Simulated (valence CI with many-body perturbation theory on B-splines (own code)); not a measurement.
# E1 line list for Hs CIII

Level of theory: relativistic CI+MBPT: four valence electrons over a frozen Dirac-Fock core [He], a basis of 11 s, 11 p, 9 d, 7 f, 5 g, 2 h, 1 i functions for each j, with the one-electron correlation potential Σ1, the two-electron term Σ2, the three-electron term Σ3, Breit, model QED; selected CI, second order for the rest (own B-spline code, finite nucleus).

The last digits are not significant, and no measured levels were compared; by estimate large intervals hold to a few tenths of a per cent, small ones and those within an open d or f shell to about a per cent. Among the levels kept, up to 270 cm⁻¹ of a level comes from second order outside the variational space, and about a tenth of that is noise between levels of different J, which matters for small intervals.

Lines 1 to 50 of 206 in falling wavelength, among levels below 2678.7 Ry, chosen from the strongest by gf and those to the six lowest levels. Wavelengths and rates use the calculated energies. Electric multipoles are in the length gauge, E1 and E2 with the static RPA response of the core. Weak lines are less certain than strong ones. Lines between different terms over intervals too small for the method are left out, as are lines whose strength nearly cancels. The highest levels of a list are the least certain.

Levels are named by their leading jj configuration (3d3/2^4 stands for four electrons in 3d with j = 3/2), which in mixed levels can hold well under half, so a name can repeat and another be missing. Letters in brackets count levels of one name in rising energy.

| λ vac (nm) | Upper | Lower | A (s⁻¹) | S (a.u.) with core polarisation | S without |
| --- | --- | --- | --- | --- | --- |
| 21.29 | (2s^2 2p1/2 3d5/2) J=2 | (2s 2p1/2^2 3d3/2) J=2 | 7.50e+05 | 1.79e-05 | 1.79e-05 |
| 20.64 | (2s^2 2p1/2 3d5/2) J=2 | (2s 2p1/2^2 3d3/2) J=1 | 2.53e+05 | 5.49e-06 | 5.49e-06 |
| 14.47 | (2s 2p1/2^2 3p1/2) J=1 | (2s 2p1/2^2 3s) J=0 | 6.19e+08 | 2.78e-03 | 2.78e-03 |
| 13.50 | (2s 2p1/2^2 3d3/2) J=1 | (2s 2p1/2^2 3p3/2) J=1 | 3.79e+08 | 1.38e-03 | 1.38e-03 |
| 13.23 | (2s 2p1/2^2 3d3/2) J=2 | (2s 2p1/2^2 3p3/2) J=1 | 4.04e+07 | 2.31e-04 | 2.31e-04 |
| 12.33 | (2s^2 2p1/2 3d3/2) J=2 | (2s^2 2p1/2 3p3/2) J=1 | 5.92e+07 | 2.74e-04 | 2.74e-04 |
| 11.95 | (2s^2 2p1/2 3d3/2) J=2 | (2s^2 2p1/2 3p3/2) J=2 | 5.63e+08 | 2.37e-03 | 2.37e-03 |
| 11.52 | (2s 2p1/2^2 3d3/2) J=1 | (2s 2p1/2^2 3p3/2) J=2 | 1.15e+08 | 2.61e-04 | 2.61e-04 |
| 11.33 | (2s 2p1/2^2 3d3/2) J=2 | (2s 2p1/2^2 3p3/2) J=2 | 7.02e+08 | 2.52e-03 | 2.52e-03 |
| 9.682 | (2s^2 2p1/2 3d3/2) J=1 | (2s^2 2p1/2 3p3/2) J=1 | 9.73e+08 | 1.31e-03 | 1.31e-03 |
| 9.446 | (2s^2 2p1/2 3d3/2) J=1 | (2s^2 2p1/2 3p3/2) J=2 | 1.68e+08 | 2.09e-04 | 2.09e-04 |
| 8.536 | (2s^2 2p1/2 3p1/2) J=1 | (2s^2 2p1/2 3s) J=1 | 6.46e+09 | 5.95e-03 | 5.95e-03 |
| 8.421 | (2s^2 2p1/2 3p1/2) J=1 | (2s^2 2p1/2 3s) J=0 | 3.40e+09 | 3.01e-03 | 3.01e-03 |
| 7.398 | (2s 2p1/2^2 3p1/2) J=1 | (2s 2p1/2^2 3s) J=1 | 1.08e+10 | 6.47e-03 | 6.47e-03 |
| 7.079 | (2s 2p1/2^2 3p1/2) J=0 | (2s 2p1/2^2 3s) J=1 | 1.80e+10 | 3.15e-03 | 3.15e-03 |
| 4.846 | (2s^2 2p1/2 3p1/2) J=0 | (2s^2 2p1/2 3s) J=1 | 6.11e+10 | 3.43e-03 | 3.43e-03 |
| 3.005 | (2s 2p1/2 2p3/2^2) J=2 [a] | (2s^2 2p3/2^2) J=2 | 5.01e+09 | 3.35e-04 | 3.36e-04 |
| 2.860 | (2s 2p1/2^2 3p1/2) J=1 | (2s^2 2p1/2 3p1/2) J=0 | 1.67e+10 | 5.77e-04 | 5.78e-04 |
| 2.746 | (2s 2p1/2 2p3/2^2) J=3 | (2s^2 2p3/2^2) J=2 | 2.13e+10 | 1.53e-03 | 1.53e-03 |
| 2.544 | (2p1/2 2p3/2^3) J=1 | (2s 2p3/2^3) J=1 | 8.43e+09 | 2.06e-04 | 2.06e-04 |
| 2.490 | (2p1/2 2p3/2^3) J=2 | (2s 2p3/2^3) J=1 | 2.69e+10 | 1.02e-03 | 1.02e-03 |
| 2.471 | (2s 2p1/2^2 3d3/2) J=1 | (2s^2 2p1/2 3d3/2) J=1 | 5.90e+09 | 1.32e-04 | 1.32e-04 |
| 2.462 | (2s 2p1/2^2 3d3/2) J=2 | (2s^2 2p1/2 3d3/2) J=1 | 2.73e+10 | 1.01e-03 | 1.01e-03 |
| 2.416 | (2s 2p1/2^2 3d5/2) J=3 | (2s^2 2p1/2 3d5/2) J=2 | 5.82e+10 | 2.84e-03 | 2.84e-03 |
| 2.415 | (2s 2p1/2^2 3d5/2) J=3 | (2s^2 2p1/2 3d5/2) J=3 | 2.47e+10 | 1.20e-03 | 1.20e-03 |
| 2.388 | (2s 2p1/2 2p3/2^2) J=1 [a] | (2s^2 2p3/2^2) J=0 | 1.08e+09 | 2.19e-05 | 2.19e-05 |
| 2.376 | (2s 2p1/2^2 3s) J=1 | (2s^2 2p1/2 3s) J=1 | 3.61e+10 | 7.17e-04 | 7.18e-04 |
| 2.374 | (2s 2p1/2^2 3p3/2) J=2 | (2s^2 2p1/2 3p3/2) J=1 | 1.33e+10 | 4.38e-04 | 4.39e-04 |
| 2.367 | (2s 2p1/2^2 3s) J=1 | (2s^2 2p1/2 3s) J=0 | 9.93e+09 | 1.95e-04 | 1.95e-04 |
| 2.362 | (2s 2p1/2 2p3/2^2) J=1 [b] | (2s^2 2p3/2^2) J=0 | 3.21e+10 | 6.26e-04 | 6.27e-04 |
| 2.360 | (2s 2p1/2^2 3p3/2) J=2 | (2s^2 2p1/2 3p3/2) J=2 | 2.25e+10 | 7.30e-04 | 7.31e-04 |
| 2.343 | (2s 2p1/2^2 3d3/2) J=1 | (2s^2 2p1/2 3d3/2) J=2 | 5.44e+10 | 1.04e-03 | 1.04e-03 |
| 2.335 | (2s 2p1/2^2 3d3/2) J=2 | (2s^2 2p1/2 3d3/2) J=2 | 2.97e+10 | 9.33e-04 | 9.34e-04 |
| 2.309 | (2s 2p1/2^2 3d5/2) J=2 | (2s^2 2p1/2 3d5/2) J=2 | 8.68e+09 | 2.64e-04 | 2.64e-04 |
| 2.308 | (2s 2p1/2^2 3d5/2) J=2 | (2s^2 2p1/2 3d5/2) J=3 | 5.50e+10 | 1.67e-03 | 1.67e-03 |
| 2.305 | (2s 2p1/2^2 3p3/2) J=1 | (2s^2 2p1/2 3p3/2) J=1 | 1.08e+10 | 1.97e-04 | 1.97e-04 |
| 2.291 | (2s 2p1/2^2 3p3/2) J=1 | (2s^2 2p1/2 3p3/2) J=2 | 5.51e+10 | 9.82e-04 | 9.83e-04 |
| 2.288 | (2s 2p1/2^2 2p3/2) J=2 | (2s^2 2p1/2 2p3/2) J=2 | 3.29e+10 | 9.72e-04 | 9.73e-04 |
| 2.278 | (2s 2p1/2^2 3p1/2) J=1 | (2s^2 2p1/2 3p1/2) J=1 | 4.10e+10 | 7.18e-04 | 7.19e-04 |
| 2.247 | (2s 2p1/2^2 3p1/2) J=0 | (2s^2 2p1/2 3p1/2) J=1 | 1.02e+11 | 5.69e-04 | 5.69e-04 |
| 2.243 | (2s 2p1/2^2 2p3/2) J=2 | (2s^2 2p1/2 2p3/2) J=1 | 3.60e+10 | 1.00e-03 | 1.01e-03 |
| 2.145 | (2p1/2^2 2p3/2^2) J=2 | (2s 2p1/2 2p3/2^2) J=1 [b] | 1.57e+09 | 3.82e-05 | 3.83e-05 |
| 2.123 | (2p1/2^2 2p3/2^2) J=2 | (2s 2p1/2 2p3/2^2) J=1 [a] | 3.95e+10 | 9.34e-04 | 9.35e-04 |
| 2.116 | (2p1/2^2 2p3/2^2) J=2 | (2s 2p1/2 2p3/2^2) J=2 [b] | 4.61e+10 | 1.08e-03 | 1.08e-03 |
| 2.054 | (2s 2p1/2^2 3s) J=0 | (2s^2 2p1/2 3s) J=1 | 4.25e+10 | 1.82e-04 | 1.82e-04 |
| 1.966 | (2s 2p1/2 2p3/2^2) J=2 [b] | (2s^2 2p3/2^2) J=2 | 3.94e+10 | 7.39e-04 | 7.40e-04 |
| 1.959 | (2s 2p1/2 2p3/2^2) J=1 [a] | (2s^2 2p3/2^2) J=2 | 5.50e+10 | 6.13e-04 | 6.14e-04 |
| 1.941 | (2s 2p1/2 2p3/2^2) J=1 [b] | (2s^2 2p3/2^2) J=2 | 2.31e+09 | 2.51e-05 | 2.51e-05 |
| 1.928 | (2p1/2 2p3/2^3) J=1 | (2s 2p3/2^3) J=2 | 9.48e+10 | 1.01e-03 | 1.01e-03 |
| 1.897 | (2p1/2 2p3/2^3) J=2 | (2s 2p3/2^3) J=2 | 6.18e+10 | 1.04e-03 | 1.04e-03 |

Time and hardware: the calculation behind this took 2.8 min (wall time) on one thread of Arm Neoverse V2. The host was shared with other jobs, which can slow a run.
